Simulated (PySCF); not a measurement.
B(H)(SMe)2 (C2H7BS2), SMILES CSBSC. Atoms are numbered in the order given.

```xyz
12

B     -0.2655    -0.1574     0.0973
H     -1.2593    -0.6187     0.5984
S     -0.3939     1.1254    -1.1483
C     -2.2087     1.3549    -1.2827
H     -2.6945     0.4273    -1.6131
H     -2.3796     2.1387    -2.0327
H     -2.6320     1.6766    -0.3219
S      1.3532    -0.7483     0.5913
C      0.9357    -2.0148     1.8508
H      0.4001    -1.5613     2.6953
H      1.8839    -2.4368     2.2098
H      0.3281    -2.8160     1.4098
```
Charge 0, spin multiplicity 1.

Geometry: B3LYP-D3(BJ)/def2-SVP. This is a generated structure with no PubChem entry under its InChIKey; it may be hypothetical. Other conformers were not sampled.

Computed with PBE/def2-TZVP in PySCF.

ESP charges are fitted to the potential on shells at 1.4 to 2.0 van der Waals radii. Atomic charges (e):

| atom | meta-Löwdin | Mulliken | ESP fit | Löwdin |
|---|---|---|---|---|
| B1 | -0.27 | -0.01 | 0.04 | -1.11 |
| H2 | 0.02 | 0.01 | 0.01 | 0.06 |
| S3 | 0.11 | -0.09 | -0.09 | 0.66 |
| C4 | -0.40 | -0.34 | -0.45 | -0.48 |
| H5 | 0.13 | 0.14 | 0.16 | 0.12 |
| H6 | 0.14 | 0.14 | 0.19 | 0.12 |
| H7 | 0.13 | 0.14 | 0.16 | 0.12 |
| S8 | 0.11 | -0.09 | -0.09 | 0.66 |
| C9 | -0.40 | -0.34 | -0.44 | -0.48 |
| H10 | 0.13 | 0.14 | 0.16 | 0.12 |
| H11 | 0.14 | 0.14 | 0.19 | 0.12 |
| H12 | 0.13 | 0.14 | 0.16 | 0.12 |

Give the Mayer and Wiberg (Löwdin basis) orders of the bonds. (Estimate from the structure and the level; the computed values follow.)


```tsv
bond	Mayer	Wiberg
B1–H2	0.96	0.90
B1–S3	1.38	1.92
S3–C4	1.01	1.36
C4–H5	0.95	0.94
C4–H6	0.95	0.94
C4–H7	0.95	0.94
B1–S8	1.38	1.92
S8–C9	1.01	1.36
C9–H10	0.95	0.94
C9–H11	0.95	0.94
C9–H12	0.95	0.94
```
